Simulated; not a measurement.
Kinetic energies: the exact non-interacting value of the Kohn-Sham orbitals and orbital-free approximations, as 100 (|E| - |E exact|)/|E exact|, negative where the magnitude is too small. Species: Mo+ [Kr] 4d5; Sr27+ [Ne] 3s1; I2+ [Kr] 4d10 5s2 5p3; Lr+ [Rn] 5f14 7s2; Ra [Rn] 7s2. Calculated with a radial shooting solver on a logarithmic mesh with Libxc functionals: non-relativistic Kohn-Sham, exchange-only PBE, spin-polarised, spherical densities, point nucleus. Every spin shell is full or empty, so the densities are truly spherical. Functionals are evaluated on that one density, not self-consistently.

[
 {"functional": "exact (hartree)", "Mo+": "3974.80", "Sr27+": "2619.93", "I2+": "6916.20", "Lr+": "33556.1", "Ra": "23092.7"},
 {"functional": "Thomas-Fermi", "Mo+": "-5.57", "Sr27+": "-6.42", "I2+": "-5.21", "Lr+": "-4.24", "Ra": "-4.46"},
 {"functional": "von Weizsacker", "Mo+": "-55.96", "Sr27+": "-44.12", "I2+": "-59.22", "Lr+": "-67.50", "Ra": "-65.72"},
 {"functional": "TF + vW", "Mo+": "+38.47", "Sr27+": "+49.45", "I2+": "+35.57", "Lr+": "+28.26", "Ra": "+29.82"},
 {"functional": "TF + vW/9", "Mo+": "-0.68", "Sr27+": "-0.21", "I2+": "-0.68", "Lr+": "-0.63", "Ra": "-0.65"},
 {"functional": "TF + vW/5", "Mo+": "+3.23", "Sr27+": "+4.75", "I2+": "+2.95", "Lr+": "+2.26", "Ra": "+2.39"},
 {"functional": "LC94", "Mo+": "+0.07", "Sr27+": "+0.46", "I2+": "+0.06", "Lr+": "+0.04", "Ra": "+0.04"},
 {"functional": "Thakkar", "Mo+": "-0.50", "Sr27+": "+0.12", "I2+": "-0.60", "Lr+": "-0.84", "Ra": "-0.79"},
 {"functional": "Pearson", "Mo+": "-0.97", "Sr27+": "-1.08", "I2+": "-0.91", "Lr+": "-0.76", "Ra": "-0.79"},
 {"functional": "LKT", "Mo+": "+20.54", "Sr27+": "+28.19", "I2+": "+18.76", "Lr+": "+14.48", "Ra": "+15.36"},
 {"functional": "Ernzerhof", "Mo+": "-0.37", "Sr27+": "+0.46", "I2+": "-0.41", "Lr+": "-0.45", "Ra": "-0.45"}
]

Timing: 5 timed runs behind this took 0.08 to 0.26 s of wall time each (median 0.17 s), on one thread (processor not recorded).
